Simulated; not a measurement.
`O=C[CH2][ZnH]` + `N=C(N)O` → `N/C(O)=N\C=O` + `[CH3][ZnH]`  (substitution at a C–C bond)

Computed with an electronic-structure code on PBE0-D4/def2-TZVP structures; ΔE is electronic, products minus reactants. CBS: MP2 limit from def2 TZ/QZ plus the TZ coupled-cluster correction, frozen cores. Functionals use def2-TZVPP. B3LYP here is the variant with VWN-RPA as its local correlation; programs differ in this. Scalar relativity is left out up to krypton. One conformer a species, not always the lowest.

`O=C[CH2][ZnH]`:

```xyz
8

O    -1.979    0.609    0.373
C    -1.178   -0.269    0.156
C     0.236   -0.253    0.555
Zn    1.275    0.644   -0.860
H    -1.491   -1.171   -0.418
H     0.388    0.351    1.454
H     0.640   -1.260    0.682
H     2.109    1.350   -1.941
```

`N=C(N)O`:

Z-matrix (Å, degrees):
```
C
N 1 1.363
O 1 1.359 2 109.6
N 1 1.268 2 122.3 3 178.4
H 2 1.004 1 117.1 3 24.2
H 2 1.004 1 114.8 3 167.0
H 3 0.961 1 108.5 2 -180.0
H 4 1.014 1 112.8 2 -175.5
```

`N/C(O)=N\C=O`:

```xyz
10

N     0.082   -0.977   -0.903
C     0.491   -0.437    0.233
O     1.445   -1.123    0.857
N     0.068    0.668    0.789
C    -0.909    1.379    0.162
O    -1.470    1.121   -0.894
H     0.484   -1.836   -1.233
H    -0.648   -0.461   -1.389
H     1.643   -0.620    1.659
H    -1.186    2.287    0.720
```

`[CH3][ZnH]`:

```xyz
6

C    -0.553   -0.443    0.012
Zn    0.962    0.771   -0.021
H    -1.459    0.051   -0.347
H    -0.372   -1.314   -0.624
H    -0.746   -0.802    1.026
H     2.168    1.736   -0.047
```

```
         level  ΔE (eV)
       PBE0-D4    -0.64
      B3LYP-D4    -0.62
       ωB97X-V    -0.61
       ωB97M-V    -0.60
MP2/def2-QZVPP    -0.55
  HF/CBS(def2)    -0.49
 MP2/CBS(def2)    -0.55
CCSD/CBS(def2)    -0.49
```

Question: What does CCSD(T)/CBS give? (An estimate is asked.)

Answer: Computed: -0.53 eV. The listed levels differ from it by -0.11, -0.09, -0.08, -0.07, -0.02, 0.04, -0.02, 0.04 eV.

Largest T1 diagnostic among the species: 0.016.

In def2-TZVPP, CCSD(T) changes the Hartree–Fock value by −0.03 eV (the triples alone add −0.04 eV) and MP2 changes it by −0.05 eV.

CCSD(T)/CBS has its own doubt, a few kJ/mol, so smaller differences from it don't rank the levels.

Wall-clock times of runs on species here (6 to 10 atoms): PBE0-D4/def2-TZVPP single point (4 runs), 1 to 2.5 s each; wB97X-V/def2-TZVPP single point (4 runs), 2.5 to 6.5 s each; wB97M-V/def2-TZVPP single point (4 runs), 3.4 to 9.5 s each; PBE0-D4/def2-TZVP relaxation (4 runs), 3.7 to 30 s each; MP2/def2-QZVPP single point (2 runs), 15 to 19 s each; CCSD(T)/def2-TZVPP single point (2 runs), 50 s to 3.1 min each. They ran on 2 to 4 threads of AMD EPYC 9R45 or Arm Neoverse V2 (where recorded). Some hosts were shared, and the program was a development build.
